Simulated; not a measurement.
The numbers below are computed, except where a source is named.
Species: Fl. Configuration: [Rn] 5f14 6d10 7s2 7p2 (a chosen configuration; the ground configuration is not known).

Level of theory: non-relativistic Kohn-Sham, BLYP, spin-unpolarised, spherical densities, point nucleus; relativity is left out, which matters for an element this heavy (a radial shooting solver on a logarithmic mesh with Libxc functionals).

Energy parts (eV):
| part | energy |
|---|---|
| total | -1161872.06 |
| kinetic | 1161719.84 |
| electron-nucleus | -2752231.41 |
| Hartree | 445467.51 |
| exchange-correlation | -16828.01 |

Orbitals (lengths in bohr, moments of r in powers of bohr; <r^-3> diverges for s and p1/2; r(max) is where P^2 peaks):
orbital	occ.	eigenvalue (eV)	<r>	<r^-3>	r(max)
1s	2	-156807.8	0.01325	-	0.008801
2s	2	-28419.21	0.05501	-	0.04735
2p	6	-27688.15	0.04627	54920	0.03655
3s	2	-7709.368	0.1348	-	0.1263
3p	6	-7334.334	0.1272	13000	0.1178
3d	10	-6632.618	0.1093	2420	0.09105
4s	2	-2202.196	0.2773	-	0.2682
4p	6	-2016.216	0.2741	3716	0.2635
4d	10	-1666.119	0.2648	652.8	0.2493
4f	14	-1172.083	0.2431	186.7	0.2036
5s	2	-552.6940	0.5389	-	0.5221
5p	6	-470.3306	0.5505	1064	0.5292
5d	10	-320.0302	0.5776	168.7	0.5438
5f	14	-125.8270	0.6461	37.58	0.5721
6s	2	-95.9103	1.111	-	1.039
6p	6	-67.6794	1.196	219.1	1.098
6d	10	-22.6314	1.489	23.93	1.275
7s	2	-8.4091	2.894	-	2.480
7p	2	-3.4427	3.709	16.24	3.006

The highest occupied level is 7p at -3.443 eV. Summed over all electrons, <r^2> = 104.2 bohr^2, which gives a Langevin (diamagnetic) susceptibility term of -82.5 x 10^-6 cm^3/mol. The electron density at the nucleus is 1.077e+06 e/bohr^3. Virial ratio -V/T = 2.00013.

Time and hardware: the run behind this took 0.2 s of wall time on one thread (processor not recorded).
